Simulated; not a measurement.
Molecule: H3B2O (charge -1, singlet). 
Structure (B3LYP-D3(BJ)/def2-TZVP minimum search):
```
O
B 1 1.3313
B 1 1.3605 2 174.15
H 2 1.2094 1 119.89 3 88.86
H 2 1.2094 4 120.18 1 177.71
H 3 1.2402 1 107.09 2 180.00
```
Charge -1, spin multiplicity 1.

Parts of the frozen-core correlation energy in 6-31G* (hartree). Frozen orbitals: 3; correlated occupied orbitals by spin: 8 and 8; virtual: 40 and 40.

In the largest basis the Hartree-Fock reference is not the lowest determinant (it is unstable), so HF and MP2 rows are strained. The T1 diagnostic of CCSD in the largest basis is 0.035, which is high, so the coupled-cluster rows are less sure than usual.

```tsv
term	value
reference (HF)	-125.90673
MP2 opposite-spin	___
MP2 same-spin	-0.08220
CCSD correlation	___
(T)	___
T1 diagnostic	0.039
largest doubles amplitude	0.100
```

**Question.** Some entries are withheld; supply them.

**Answer.** 
- MP2 opposite-spin, value: -0.25740
- CCSD correlation, value: -0.36996
- (T), value: -0.01329
